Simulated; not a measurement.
Species: N+. Configuration: [He] 2s2 2p2.

Method: non-relativistic Kohn-Sham, BLYP, spin-polarised, spherical densities, point nucleus; open shells are filled with parallel spins first; computed with a radial shooting solver on a logarithmic mesh with Libxc functionals.

Energy parts (eV):
| part | energy |
|---|---|
| total | -1470.821 |
| kinetic | 1467.507 |
| electron-nucleus | -3374.370 |
| Hartree | 608.272 |
| exchange-correlation | -172.231 |

Orbitals (lengths in bohr, moments of r in powers of bohr; r(90%) holds 90 % of the orbital's charge):
orbital  occ.  eigenvalue (eV)    <r^2>  r(90%)
1s up       1        -402.0472  0.07169   0.413
1s down     1        -400.8457  0.07124   0.411
2s up       1         -33.5600    1.819    1.95
2s down     1         -30.0546    1.947    2.02
2p up       2         -21.9199    1.973    2.11
2p down     0         -18.5158    2.257    2.27

The highest occupied level is 2p up at -21.920 eV. Summed over all electrons, <r^2> = 7.855 bohr^2, which gives a Langevin (diamagnetic) susceptibility term of -6.22 x 10^-6 cm^3/mol.

Cost: the calculation behind this took 0.09 s (wall time) on one thread (processor not recorded).
